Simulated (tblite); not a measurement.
A tight-binding relaxation on `[SiH3]/C=C(/Cl)[Se][SiH2]C1C=C1`.

Computed with GFN2-xTB geometry optimisation, gas phase (tblite 0.8.0). Start geometry: from a force field or distance geometry. A driver script takes a list of jobs; this job's settings line and coordinates (Å) are shown.

Command:
```bash
OMP_NUM_THREADS=1 python probes_run.py task.json out
```

Input:
```
{"job": {"kind": "relax", "xc": "GFN2-xTB", "basis": "xTB"}, "charge": 0, "multiplicity": 1}
Si     3.206600    -0.468100    -0.417200
C      2.596700     0.877900     0.692400
C      1.432900     0.828600     1.323400
Cl     1.033700     2.214700     2.338500
Se     0.220500    -0.657900     1.101100
Si    -0.917300    -0.530200    -0.873300
C     -2.718500    -0.715000    -0.522000
C     -3.178400    -0.181400     0.796700
C     -3.547700     0.494300    -0.288600
H      3.488100     0.201600    -1.706400
H      4.515100    -0.913500     0.085000
H      2.246600    -1.565300    -0.549300
H      3.248900     1.728500     0.862200
H     -0.440500    -1.586700    -1.756000
H     -0.604800     0.794200    -1.451900
H     -3.267500    -1.607800    -0.880400
H     -3.220100    -0.263700     1.887300
H     -4.102900     1.356200    -0.653300
```

Output:
```
step      E/eV     max force
  0    -716.92500    2.228
  1    -717.10290    1.150
  2    -717.16002    1.311
  3    -717.20333    0.575
  4    -717.23851    0.642
  5    -717.28347    0.604
  6    -717.29824    0.349
  7    -717.30937    0.305
  8    -717.31947    0.376
  9    -717.32661    0.284
... (258 lines left out)
268    -717.53485    0.016
269    -717.53488    0.012
270    -717.53492    0.013
271    -717.53496    0.013
272    -717.53500    0.014
273    -717.53504    0.015
274    -717.53507    0.014
275    -717.53510    0.012
276    -717.53513    0.013
277    -717.53514    0.009
```

«max force» is the largest atomic force in eV/Å.

Question: From which step on does the largest force stay under 0.1 eV/Å, and how much energy is left to gain from there?

Answer: From step 249 (0.070 eV/Å), 3.6 meV above the end.

In short: energy lowered by 14.1 kcal/mol over 277 steps; largest atomic force 0.009 eV/Å at the end.

Question: Give the final coordinates.

Answer: 1.454 Å rms from the input after alignment:
```
atom  x, y, z in Å
Si1    3.6319   -0.5907    0.5109
C2     2.3883    0.8195    0.5582
C3     1.1265    0.6729    0.1799
Cl4    0.0114    2.0037    0.2203
Se5    0.3812   -0.9773   -0.4019
Si6   -1.4301   -0.2462   -1.6501
C7    -2.8987   -0.0458   -0.4777
C8    -2.8797   -0.7105    0.8854
C9    -2.7737    0.5779    0.8937
H10    3.7890   -1.0491   -0.8705
H11    4.8897   -0.0336    1.0133
H12    3.1809   -1.6881    1.3681
H13    2.7049    1.7939    0.9041
H14   -1.6290   -1.3725   -2.5644
H15   -1.0270    0.9502   -2.3855
H16   -3.8661    0.0462   -0.9721
H17   -2.9325   -1.6496    1.3769
H18   -2.6759    1.5054    1.3997
```

Question: How long does this job take on one thread of an Arm Neoverse N1, no GPU, shared host?

Answer: About 6.0 s.
Labels such as C1 count atoms from 1, the log's own numbers from 0.
